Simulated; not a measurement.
The magnesium ion Mg4+, 8 electrons, occupied as [He] 2s2 2p4.

All-electron calculation, non-relativistic Kohn-Sham, BLYP, spin-polarised, spherical densities, point nucleus; open shells are filled with parallel spins first. Program: a radial shooting solver on a logarithmic mesh with Libxc functionals.

Energy parts (eV):
part                      energy
total                  -5231.469
kinetic                 5224.664
electron-nucleus      -11856.854
Hartree                 1786.646
exchange-correlation    -385.925

Orbitals (lengths in bohr, moments of r in powers of bohr; <r^-3> diverges for s and p1/2; r(max) is where P^2 peaks; r(90%) holds 90 % of the orbital's charge):
orbital  occ.  eigenvalue (eV)  <r^-3>     <r^4>  r(90%)   r(max)
1s up       1        -1358.646       -  0.001379   0.234  0.08539
1s down     1        -1355.792       -  0.001366   0.233  0.08531
2s up       1        -162.7519       -    0.4445    1.01   0.5271
2s down     1        -156.7141       -    0.4722    1.03   0.5310
2p up       3        -131.6718   31.66    0.4276   0.998   0.4469
2p down     1        -125.0893   30.74    0.4717    1.02   0.4524
3s up       0         -47.6381       -     23.65    2.73    1.714
3s down     0         -46.6775       -     25.21    2.77    1.746

The highest occupied level is 2p down at -125.09 eV. Summed over all electrons, <r^2> = 2.874 bohr^2, which gives a Langevin (diamagnetic) susceptibility term of -2.28 x 10^-6 cm^3/mol. The spin density at the nucleus is -0.221 e/bohr^3 (1s -1.443, 2s 1.222), a Fermi contact field of -11.6 T.

The calculation behind this took 0.07 s of wall time on one thread (processor not recorded).
